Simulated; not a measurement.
The multiplicity was assumed; other spin states weren't computed.

B3LYP has the VWN-RPA correlation part, as in Gaussian. 

All values below come from an electronic-structure code with B3LYP-D3(BJ)/def2-SVP // PBE-D3(BJ)/def2-SVP.

Input:
```yaml
crystal:
  periodic: [false, false, false]
  atoms:
    - { symbol: Ti, position_ang: [-0.000258, 0.000001, 0.844298] }
    - { symbol: N, position_ang: [1.994542, -0.000421, 0.21648] }
    - { symbol: N, position_ang: [2.398553, 2.397581, 0.110265] }
    - { symbol: C, position_ang: [2.793095, 1.127614, 0.13073] }
    - { symbol: C, position_ang: [2.792618, -1.128792, 0.130732] }
    - { symbol: C, position_ang: [4.190144, 0.708332, 0.012943] }
    - { symbol: C, position_ang: [4.189845, -0.710101, 0.012943] }
    - { symbol: C, position_ang: [5.384678, 1.433538, -0.102035] }
    - { symbol: C, position_ang: [5.384073, -1.435811, -0.102033] }
    - { symbol: C, position_ang: [6.579456, 0.706129, -0.208463] }
    - { symbol: C, position_ang: [6.579157, -0.708908, -0.208463] }
    - { symbol: H, position_ang: [5.370234, 2.533033, -0.104614] }
    - { symbol: H, position_ang: [5.369163, -2.535301, -0.10461] }
    - { symbol: H, position_ang: [7.536662, 1.242404, -0.293759] }
    - { symbol: H, position_ang: [7.536138, -1.245586, -0.293757] }
    - { symbol: N, position_ang: [0.000348, 1.994619, 0.215894] }
    - { symbol: N, position_ang: [-2.397624, 2.398595, 0.108861] }
    - { symbol: C, position_ang: [-1.12766, 2.793139, 0.12951] }
    - { symbol: C, position_ang: [1.128745, 2.792662, 0.130171] }
    - { symbol: C, position_ang: [-0.708344, 4.190142, 0.011286] }
    - { symbol: C, position_ang: [0.710088, 4.189842, 0.011702] }
    - { symbol: C, position_ang: [-1.433516, 5.384629, -0.104392] }
    - { symbol: C, position_ang: [1.435834, 5.384022, -0.10355] }
    - { symbol: C, position_ang: [-0.706075, 6.579362, -0.211099] }
    - { symbol: C, position_ang: [0.708961, 6.579062, -0.210685] }
    - { symbol: H, position_ang: [-2.533011, 5.370183, -0.107288] }
    - { symbol: H, position_ang: [2.535323, 5.36911, -0.105801] }
    - { symbol: H, position_ang: [-1.242325, 7.536534, -0.296949] }
    - { symbol: H, position_ang: [1.245666, 7.536007, -0.296218] }
    - { symbol: N, position_ang: [-1.994688, 0.000423, 0.21531] }
    - { symbol: N, position_ang: [-2.398638, -2.397578, 0.108855] }
    - { symbol: C, position_ang: [-2.793192, -1.127611, 0.129092] }
    - { symbol: C, position_ang: [-2.792714, 1.128795, 0.129095] }
    - { symbol: C, position_ang: [-4.190172, -0.708328, 0.010488] }
    - { symbol: C, position_ang: [-4.189872, 0.710104, 0.010489] }
    - { symbol: C, position_ang: [-5.384639, -1.433534, -0.105187] }
    - { symbol: C, position_ang: [-5.384032, 1.435815, -0.105184] }
    - { symbol: C, position_ang: [-6.579354, -0.706125, -0.212313] }
    - { symbol: C, position_ang: [-6.579055, 0.708912, -0.212311] }
    - { symbol: H, position_ang: [-5.370193, -2.53303, -0.107757] }
    - { symbol: H, position_ang: [-5.36912, 2.535304, -0.107752] }
    - { symbol: H, position_ang: [-7.536511, -1.2424, -0.298166] }
    - { symbol: H, position_ang: [-7.535985, 1.245591, -0.298164] }
    - { symbol: N, position_ang: [-0.000495, -1.994616, 0.215892] }
    - { symbol: N, position_ang: [2.39754, -2.398592, 0.110265] }
    - { symbol: C, position_ang: [1.127564, -2.793136, 0.130169] }
    - { symbol: C, position_ang: [-1.128841, -2.792659, 0.129505] }
    - { symbol: C, position_ang: [0.708317, -4.190139, 0.011695] }
    - { symbol: C, position_ang: [-0.710115, -4.189838, 0.011276] }
    - { symbol: C, position_ang: [1.433556, -5.384626, -0.103559] }
    - { symbol: C, position_ang: [-1.435793, -5.384017, -0.104407] }
    - { symbol: C, position_ang: [0.706179, -6.579358, -0.2107] }
    - { symbol: C, position_ang: [-0.708858, -6.579058, -0.211118] }
    - { symbol: H, position_ang: [2.533053, -5.370179, -0.105808] }
    - { symbol: H, position_ang: [-2.535281, -5.369107, -0.107305] }
    - { symbol: H, position_ang: [1.242478, -7.53653, -0.296236] }
    - { symbol: H, position_ang: [-1.245513, -7.536002, -0.296972] }
    - { symbol: O, position_ang: [-0.00073, 0.0, 2.458111] }
basis:
  gaussian: { orbitals: def2-svp }
hamiltonian:
  xc: b3lyp
  dispersion: d3bj
output:
  orbitals: { seedname: orb }
  forces: true
scf:
  lower_state_search: light
magnetization:
  spin_polarized: false
```

Output:

```
Functional definition: B3LYP
7130 factors; integrals over basis functions are off by at most 1.6e-3 eV
mean field evaluation 1: about -70451.8118 eV, gradient 1.4e2 eV
mean field evaluation 2: about -70044.1785 eV, gradient 4.5e2 eV
mean field evaluation 4: about -70481.9690 eV, gradient 8.8e1 eV
mean field evaluation 8: about -70494.7584 eV, gradient 1.3e0 eV
mean field evaluation 16: about -70496.1786 eV, gradient 1.9e-2 eV
mean field -70496.17859065 eV, -2590.6867791803 hartree, gradient 4.0e-5 eV, S^2 0.000000; 0 other end points of the search recorded, 0 dependent functions left out
reference -70496.17925964 eV, -2590.6868037652 hartree; 147, 147 occupied and 538, 538 virtual orbitals, 7130 factors
Total energy: -70500.90335657 eV, -2590.8604111254 hartree
Atom 0 at    -0.000258     0.000001     0.844298 Å, force    -0.000184     0.000001     0.681653 eV/Å
Atom 1 at     1.994542    -0.000421     0.216480 Å, force     0.370810    -0.000043    -0.062298 eV/Å
Atom 2 at     2.398553     2.397581     0.110265 Å, force    -0.275989    -0.275893     0.022174 eV/Å
Atom 3 at     2.793095     1.127614     0.130730 Å, force    -0.157969     0.071097     0.000663 eV/Å
Atom 4 at     2.792618    -1.128792     0.130732 Å, force    -0.157950    -0.071052     0.000631 eV/Å
Atom 5 at     4.190144     0.708332     0.012943 Å, force     0.072512    -0.116854    -0.005741 eV/Å
Atom 6 at     4.189845    -0.710101     0.012943 Å, force     0.072528     0.116840    -0.005708 eV/Å
Atom 7 at     5.384678     1.433538    -0.102035 Å, force     0.029280    -0.028268    -0.001410 eV/Å
Atom 8 at     5.384073    -1.435811    -0.102033 Å, force     0.029230     0.028173    -0.001418 eV/Å
Atom 9 at     6.579456     0.706129    -0.208463 Å, force    -0.045298     0.050262     0.004767 eV/Å
Atom 10 at     6.579157    -0.708908    -0.208463 Å, force    -0.045243    -0.050206     0.004785 eV/Å
Atom 11 at     5.370234     2.533033    -0.104614 Å, force     0.012220    -0.288662     0.000069 eV/Å
Atom 12 at     5.369163    -2.535301    -0.104610 Å, force     0.012349     0.288696     0.000067 eV/Å
Atom 13 at     7.536662     1.242404    -0.293759 Å, force    -0.241527    -0.134676     0.019890 eV/Å
Atom 14 at     7.536138    -1.245586    -0.293757 Å, force    -0.241493     0.134778     0.019887 eV/Å
Atom 15 at     0.000348     1.994619     0.215894 Å, force     0.000110     0.370789    -0.062474 eV/Å
Atom 16 at    -2.397624     2.398595     0.108861 Å, force     0.275892    -0.275992     0.022339 eV/Å
Atom 17 at    -1.127660     2.793139     0.129510 Å, force    -0.071143    -0.157924     0.000705 eV/Å
Atom 18 at     1.128745     2.792662     0.130171 Å, force     0.071022    -0.157951     0.000747 eV/Å
Atom 19 at    -0.708344     4.190142     0.011286 Å, force     0.116841     0.072465    -0.005716 eV/Å
Atom 20 at     0.710088     4.189842     0.011702 Å, force    -0.116776     0.072526    -0.005784 eV/Å
Atom 21 at    -1.433516     5.384629    -0.104392 Å, force     0.028232     0.029249    -0.001407 eV/Å
Atom 22 at     1.435834     5.384022    -0.103550 Å, force    -0.028281     0.029234    -0.001434 eV/Å
Atom 23 at    -0.706075     6.579362    -0.211099 Å, force    -0.050310    -0.045237     0.004764 eV/Å
Atom 24 at     0.708961     6.579062    -0.210685 Å, force     0.050285    -0.045235     0.004823 eV/Å
Atom 25 at    -2.533011     5.370183    -0.107288 Å, force     0.288690     0.012226     0.000149 eV/Å
Atom 26 at     2.535323     5.369110    -0.105801 Å, force    -0.288643     0.012351    -0.000021 eV/Å
Atom 27 at    -1.242325     7.536534    -0.296949 Å, force     0.134692    -0.241555     0.020038 eV/Å
Atom 28 at     1.245666     7.536007    -0.296218 Å, force    -0.134800    -0.241489     0.019950 eV/Å
Atom 29 at    -1.994688     0.000423     0.215310 Å, force    -0.370820     0.000076    -0.062520 eV/Å
Atom 30 at    -2.398638    -2.397578     0.108855 Å, force     0.275995     0.275888     0.022345 eV/Å
Atom 31 at    -2.793192    -1.127611     0.129092 Å, force     0.157982    -0.071113     0.000746 eV/Å
Atom 32 at    -2.792714     1.128795     0.129095 Å, force     0.157971     0.071039     0.000735 eV/Å
Atom 33 at    -4.190172    -0.708328     0.010488 Å, force    -0.072497     0.116810    -0.005774 eV/Å
Atom 34 at    -4.189872     0.710104     0.010489 Å, force    -0.072522    -0.116803    -0.005756 eV/Å
Atom 35 at    -5.384639    -1.433534    -0.105187 Å, force    -0.029251     0.028232    -0.001432 eV/Å
Atom 36 at    -5.384032     1.435815    -0.105184 Å, force    -0.029273    -0.028229    -0.001434 eV/Å
Atom 37 at    -6.579354    -0.706125    -0.212313 Å, force     0.045252    -0.050262     0.004810 eV/Å
Atom 38 at    -6.579055     0.708912    -0.212311 Å, force     0.045296     0.050228     0.004799 eV/Å
Atom 39 at    -5.370193    -2.533030    -0.107757 Å, force    -0.012222     0.288696     0.000060 eV/Å
Atom 40 at    -5.369120     2.535304    -0.107752 Å, force    -0.012349    -0.288664     0.000060 eV/Å
Atom 41 at    -7.536511    -1.242400    -0.298166 Å, force     0.241535     0.134686     0.020027 eV/Å
Atom 42 at    -7.535985     1.245591    -0.298164 Å, force     0.241468    -0.134777     0.020030 eV/Å
Atom 43 at    -0.000495    -1.994616     0.215892 Å, force    -0.000060    -0.370799    -0.062469 eV/Å
Atom 44 at     2.397540    -2.398592     0.110265 Å, force    -0.275922     0.275978     0.022183 eV/Å
Atom 45 at     1.127564    -2.793136     0.130169 Å, force     0.071144     0.157917     0.000739 eV/Å
Atom 46 at    -1.128841    -2.792659     0.129505 Å, force    -0.071064     0.157980     0.000689 eV/Å
Atom 47 at     0.708317    -4.190139     0.011695 Å, force    -0.116846    -0.072441    -0.005781 eV/Å
Atom 48 at    -0.710115    -4.189838     0.011276 Å, force     0.116794    -0.072529    -0.005703 eV/Å
Atom 49 at     1.433556    -5.384626    -0.103559 Å, force    -0.028176    -0.029223    -0.001439 eV/Å
Atom 50 at    -1.435793    -5.384017    -0.104407 Å, force     0.028256    -0.029298    -0.001419 eV/Å
Atom 51 at     0.706179    -6.579358    -0.210700 Å, force     0.050231     0.045217     0.004815 eV/Å
Atom 52 at    -0.708858    -6.579058    -0.211118 Å, force    -0.050253     0.045280     0.004780 eV/Å
Atom 53 at     2.533053    -5.370179    -0.105808 Å, force    -0.288705    -0.012231    -0.000019 eV/Å
Atom 54 at    -2.535281    -5.369107    -0.107305 Å, force     0.288659    -0.012338     0.000150 eV/Å
Atom 55 at     1.242478    -7.536530    -0.296236 Å, force    -0.134689     0.241542     0.019953 eV/Å
Atom 56 at    -1.245513    -7.536002    -0.296972 Å, force     0.134784     0.241483     0.020035 eV/Å
Atom 57 at    -0.000730     0.000000     2.458111 Å, force     0.000193     0.000001    -0.667905 eV/Å
Dipole moment:     0.000184     0.000001    -0.633868 e Å
```

Cost: roughly 50 core-minutes.
